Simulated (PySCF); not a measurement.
In(H)2(OH)(PH3) (H₆InOP), SMILES P.[OH][InH2] (of its parts, which are bonded in the computed structure), neutral, multiplicity 1. Atoms are numbered in the order given.

```xyz
9

In     0.2099     0.6362     0.3838
H      0.1137     0.3636     2.0885
H      1.4043     1.4360    -0.5621
O     -1.5457     0.4119    -0.6406
H     -2.2921     0.2694    -0.0487
P      0.1972    -1.9394    -0.7798
H     -0.1427    -1.7452    -2.1402
H     -0.9830    -2.6124    -0.3772
H      1.0232    -3.0909    -0.9426
```

Geometry optimised at PBE0-D3(BJ)/def2-SVP. The def2 effective core potentials stand for the cores of In; spin–orbit coupling is left out.

Level of theory: TDDFT-LC-ωPBE/def2-SVPD (PySCF).

Vertical excitations. 

Computed UV-visible absorptions:
| state | energy (eV) | λ (nm) | f | main pairs |
|---|---|---|---|---|
| S1 | 6.39 | 194 | 0.016 | HOMO→LUMO 53 %, HOMO→LUMO+2 26 % |
| S2 | 6.67 | 186 | 0.016 | HOMO−1→LUMO 58 %, HOMO→LUMO+2 14 % |
| S3 | 7.13 | 174 | 0.185 | HOMO→LUMO+2 24 %, HOMO→LUMO+1 23 %, HOMO−1→LUMO 12 %, HOMO−2→LUMO 11 % |
| S4 | 7.24 | 171 | 0.140 | HOMO−2→LUMO 28 %, HOMO−1→LUMO+2 21 %, HOMO→LUMO 10 %, HOMO→LUMO+2 7 % |
| S5 | 7.41 | 167 | 0.016 | HOMO→LUMO+3 51 %, HOMO−3→LUMO+3 10 % |
| S6 | 7.49 | 166 | 0.093 | HOMO→LUMO+1 32 %, HOMO→LUMO 10 %, HOMO→LUMO+5 9 %, HOMO→LUMO+2 9 % |
| S7 | 7.53 | 165 | 0.033 | HOMO−1→LUMO+2 41 %, HOMO−2→LUMO 26 %, HOMO−2→LUMO+1 8 % |
| S8 | 7.87 | 157 | 0.187 | HOMO−1→LUMO+1 40 %, HOMO−2→LUMO+2 16 % |
| S9 | 8.00 | 155 | 0.140 | HOMO−2→LUMO+2 29 %, HOMO→LUMO+4 28 %, HOMO−3→LUMO 7 %, HOMO−3→LUMO+1 6 % |
| S10 | 8.15 | 152 | 0.146 | HOMO−1→LUMO+4 19 %, HOMO−1→LUMO+1 14 %, HOMO−2→LUMO+2 8 %, HOMO−3→LUMO+1 8 % |
| T1 | 5.90 | 210 | 0 | HOMO→LUMO+2 51 %, HOMO→LUMO 19 % |
| T2 | 6.08 | 204 | 0 | HOMO−1→LUMO 36 %, HOMO→LUMO 12 %, HOMO→LUMO+2 10 %, HOMO−1→LUMO+2 7 % |
| T3 | 6.21 | 200 | 0 | HOMO→LUMO+3 15 %, HOMO−3→LUMO+3 14 %, HOMO→LUMO+4 13 %, HOMO−1→LUMO+2 7 % |
| T4 | 6.26 | 198 | 0 | HOMO→LUMO 22 %, HOMO→LUMO+3 14 %, HOMO−3→LUMO+3 12 %, HOMO−1→LUMO 9 % |
Triplets are in the Tamm–Dancoff approximation, which puts them higher than full response would, so one can lie above its singlet here.
